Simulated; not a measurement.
Species: Fm68+. Configuration: [Ar] 3d10 4s2 4p2.

All-electron calculation, Dirac Kohn-Sham, BLYP, spin-unpolarised, spherical densities, finite nucleus; open shells fill j = l - 1/2 first; Fermi nuclear charge, rms radius 5.89 fm (estimated from 0.836 A^(1/3) + 0.57 fm). Program: a radial shooting solver on a logarithmic mesh with Libxc functionals.

Energy parts (eV):
total: -835294.53
kinetic: 1105364.06
electron-nucleus: -2057279.85
Hartree: 127066.87
exchange-correlation: -10445.60

Orbitals (lengths in bohr, moments of r in powers of bohr; r(max) is where P^2 peaks; r(90%) holds 90 % of the orbital's charge):
orbital  occ.  eigenvalue (eV)  <1/r>    r(max)      <r>  r(90%)
1s1/2       2        -146630.4  143.4  0.006922  0.01201  0.0225
2s1/2       2        -31848.89  37.10   0.04250  0.04939  0.0787
2p1/2       2        -31010.77  37.16   0.02948  0.03942  0.0675
2p3/2       4        -25140.04  25.18   0.03949  0.05074  0.0825
3s1/2       2        -11304.54  13.60    0.1196   0.1273   0.188
3p1/2       2        -10927.25  13.53    0.1099   0.1187   0.180
3p3/2       4        -9488.271  10.34    0.1289   0.1376   0.206
3d3/2       4        -8917.642  10.21   0.09811   0.1177   0.182
3d5/2       6        -8635.808  9.631    0.1030   0.1232   0.189
4s1/2       2        -5563.342  6.540    0.2515   0.2525   0.358
4p1/2       2        -5394.708  6.468    0.2451   0.2466   0.354
4p3/2       0        -4887.418  5.341    0.2741   0.2733   0.390

The highest occupied level is 4p1/2 at -5394.7 eV. Summed over all electrons, <r^2> = 0.6344 bohr^2, which gives a Langevin (diamagnetic) susceptibility term of -0.502 x 10^-6 cm^3/mol. The density falls to 0.001 e/bohr^3 at r = 0.66 bohr.

Cost: the run behind this took 0.07 s on one thread (processor not recorded).
